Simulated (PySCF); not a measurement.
# Computed data sheet: CrCp(GeH3)(CO)3 (`[O+]#[C-]->[Cr+]1234([GeH3])(<-[C-]#[O+])(<-[C-]#[O+])<-[cH]5[cH]->1[cH]->2[cH-]->3[cH]->45`)

Compound: CrCp(GeH3)(CO)3, C8H8CrGeO3 (singlet state).
Bonds: Cr1–C2, Cr1–C3, Cr1–C4, Cr1–C5, Cr1–C6, Cr1–Ge12, Cr1–C16, Cr1–C18, Cr1–C20, C2–C3, C2–C6, C3–C4, C4–C5, C5–C6, C16–O17, C18–O19, C20–O21. Hydrogens: H7 on C2; H8 on C3; H9 on C4; H10 on C5; H11 on C6; H13, H14, H15 on Ge12.

**PBE0-D3(BJ)/def2-SVP geometry optimisation, gas phase (PySCF)**

```yaml
Rotational_constants_A_B_C: 0.737, 0.549, 0.516 GHz
```

PBE0/def2-SVPD ground state and vertical TDDFT (core frozen in the response) (PySCF):

```yaml
Dipole_moment: 4.01 D
HOMO_energy: -6.93 eV
LUMO_energy: -1.08 eV
HOMO–LUMO_gap: 5.85 eV
Lowest_singlet_excitation: 3.63 eV (341 nm, f = 0.002)
Lowest_triplet_excitation_Tamm–Dancoff: 3.18 eV
Static_isotropic_polarisability: 154.4 au
Electronic_spatial_extent_⟨r²⟩_about_the_centre_of_nuclear_charge: 2588 bohr²
```

From B3LYP/pcSseg-1 (pcSseg-2 on Cr, pcSseg-2 on Ge) ground state and GIAO shieldings, non-relativistic (PySCF):

```yaml
13C_chemical_shifts_computed_TMS_as_zero_by_class: 256.0 (C18), 247.6 (C16/C20), 92.2 (C2/C3/C4/C5/C6) ppm
1H_chemical_shifts_computed_TMS_as_zero_by_class: 4.37 (H7/H8/H9/H10/H11), 4.06 (H13/H14/H15) ppm
```

Monoisotopic mass (most abundant isotopes): 277.9090 u.

The largest Löwdin shares of the LUMO are 0.30 on Cr1, 0.14 on Ge12, 0.11 on C18 and 0.10 on C4. S1 lies 2.22 eV below the HOMO–LUMO gap; its leading configuration is HOMO→LUMO, weight 0.76. In atomic units the dipole is 1.58 e·bohr (1 au = 2.5417 D). No computed singlet falls in the visible range (750 to 380 nm, 1.65 to 3.26 eV); S1 lies 0.37 eV above its blue end.

Geometry: PBE0-D3(BJ)/def2-SVP; no solvent or vibrations. Relativistic effects, spin–orbit coupling among them, are left out although an element past zinc is present. Atoms bound to Ge lack the heavy atom's spin–orbit term in their shielding, so their NMR values are less reliable. NMR classes are plain means over equivalent atoms (diastereotopic ones count apart unless rotation or inversion swaps them), as if these changed places fast; in this geometry the members of some classes differ.

For the TDDFT job (PBE0/def2-SVPD), time: 2.6 min wall, 5.8 min CPU (grids of density and orbitals included); peak memory 2.8 GiB. Hardware: AMD EPYC 7B13, 2 threads, on a shared host.
